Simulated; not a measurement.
Reactions of C₂H₁₀O₂SSi₂, SMILES `CO[SiH2]S[SiH2]OC`.

Isolated molecules relaxed with PBE0-D4/def2-TZVP; ΔE leaves out vibrations. CCSD(T)/CBS adds triple-zeta CCSD(T) − MP2 to the extrapolated MP2 energy (def2 sets, frozen cores). This one scheme is used for every species. One conformer a species, not always the lowest.

Problem. Order these by ΔE at CCSD(T)/CBS, lowest first. (Estimate.)
A. `CO[SiH2]S[SiH2]OC` + CH₃NH₂ → `CO[SiH2]CN` + `CO[SiH2]S`
B. `CO[SiH2]S[SiH2]OC` + H₂S → `CO[SiH2]S` + `CO[SiH2]S`
C. `CO[SiH2]S[SiH2]OC` + H₂ → `CO[SiH3]` + `CO[SiH2]S`
D. `CO[SiH2]S[SiH2]OC` + `N[SiH](O)O` → `CN[SiH](O)O` + `CO[SiH2]S[SiH2]O`
E. `CO[SiH2]S[SiH2]OC` + `O[SiH2]S` → `CO[SiH2]S[SiH2]O` + `CO[SiH2]S`
F. `CO[SiH2]S[SiH2]OC` + `O[Si](F)(Cl)Cl` → `CO[Si](F)(Cl)Cl` + `CO[SiH2]S[SiH2]O`
G. `CO[SiH2]S[SiH2]OC` + `BC(=C)S` → `BC(=C)SC` + `CO[SiH2]S[SiH2]O`
H. `CO[SiH2]S[SiH2]OC` + `F[SiH](F)S` → `CO[SiH2]S[SiH](F)F` + `CO[SiH2]S`

Solution. G (-64.1 kJ/mol), D (-31.2 kJ/mol), F (-18.4 kJ/mol), E (-8.8 kJ/mol), H (+0.1 kJ/mol), B (+12.3 kJ/mol), C (+57.5 kJ/mol), A (+82.1 kJ/mol).

Largest T1 diagnostic: 0.012, for `BC(=C)S`.

Wall times of runs on species here: PBE0-D4/def2-TZVP vibrational analysis (11 runs), 0.15 s to 1.9 min each. They ran on 2 to 4 threads of various AMD EPYC and Arm Neoverse processors (where recorded), plus one NVIDIA H100 GPU for one of the runs. Some shared hosts and GPUs; development build.
